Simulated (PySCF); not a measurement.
## Identify the compound

The spectra below were simulated for a compound C$_{6}$H$_{9}$FOSi.

$^{1}$H NMR (600 MHz, computed): δ 6.25 (m, 1H), 6.10 (m, 1H), 5.78 (m, 1H), 5.58 (m, 1H), 5.36 (m, 1H), 4.93 (m, 1H), 4.85 (m, 1H), 4.46 (m, 1H), 2.34 (m, 1H).

$^{13}$C{$^{1}$H} NMR (computed): δ 145.6 (C), 142.9 (CH), 125.5 (CH2), 116.7 (CH2), 57.1 (CH), 34.6 (CH).

Level of theory: GFN2-xTB geometry, GIAO PBE0/pcSseg-1 shieldings, in PySCF 2.14.0 with density-fitted response routines (no solvent, single conformer, non-relativistic).

References, each an isolated molecule treated in the same way: TMS for $^{1}$H, $^{13}$C.

Problem. Which candidate is it?
A. CC#CC[SiH2]O/C=C\F
B. C=CC1=C(F)[Si@H](OC)C1
C. C#C[C@@H]1COC[C@H](F)[SiH2]1
D. C#C/C=C(\CCF)[SiH2]O
E. C=C[C@@H]1C(=C)[C@@H]1O[SiH2]F

Solution. E. 

1. Rings plus π bonds: 3 (1 ring in the answer).
2. 6 carbon signals for 6 carbons: no two carbons are equivalent.
3. Carbon types of the structure: 1 × C, 3 × CH, 2 × CH2, leaving 2 H on heteroatoms.
4. δC 145.6: fully substituted alkene carbon; the olefinic region.
5. δC 142.9: alkene CH; an sp2 carbon of a C=C bond.
6. δC 125.5, 116.7: terminal =CH2 carbon; an sp2 carbon of a C=C bond.
7. δC 57.1, 34.6: three-membered-ring carbon.
8. δH 6.25, 6.10, 5.78, 5.58: hydrogen on a terminal =CH2 carbon; attached to an sp2 carbon and in the plane of the double bond.

The others: C#C/C=C(\CCF)[SiH2]O would give 5 signals for carbon-bound and other non-exchanging H, not 9; C#C[C@@H]1COC[C@H](F)[SiH2]1 has carbons computed at 85.1, 83.3, 76.6, 76.4, 75.3, 17.1; C=CC1=C(F)[Si@H](OC)C1 would give 7 signals for carbon-bound and other non-exchanging H, not 9; CC#CC[SiH2]O/C=C\F would give 5 signals for carbon-bound and other non-exchanging H, not 9.

Splittings by $^{19}$F in the carbon and heteronuclear signals aren't shown, as no couplings were computed. Shifts are as computed. Against solution values, carbons near 30 ppm lie about +3 ppm off and those near 130 ppm about +5 ppm. Of 1211 compounds with measured shifts, 218 miss one by over three times the rms of a fit or turn the order of signals round; such compounds aren't used in these exercises. No couplings were computed; multiplicities are counted from neighbouring protons, with m where these are inequivalent, close in shift, in a saturated or five-membered ring or joined by F or P, and br s for small geminal =CH2 splittings.

Time and hardware: 5 timed runs behind this (PBE0/pcSseg-1 NMR shielding; inputs of 18 atoms) took 35 s to 1.8 min of wall time each (median 64 s), on one thread of various Arm Neoverse and Intel Xeon processors. The hosts were shared with other jobs, which can slow a run.
